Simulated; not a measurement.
Task: Predict a relaxed structure of (MeBe-mu-H)2 (C2H8Be2), charge 0, singlet, at PBE0-D4/def2-TZVP.

Result: 
```xyz
12

Be   -0.059   -0.039    1.003
Be    0.074    0.048   -1.002
C    -0.182   -0.085    2.683
C     0.184    0.083   -2.683
H    -1.065    0.191   -0.064
H     1.081   -0.180    0.065
H     0.668   -0.574    3.168
H    -1.092   -0.592    3.021
H    -0.233    0.933    3.091
H     0.044   -0.925   -3.094
H     1.160    0.427   -3.040
H    -0.581    0.713   -3.149
```
 This is one stationary point.

Cost: the PBE0-D4/def2-TZVP relaxation behind this (12 atoms in its input) took 4.1 s of wall time on 2 threads of Intel Xeon 6975P-C. The host was shared with other jobs. The program was a development build.
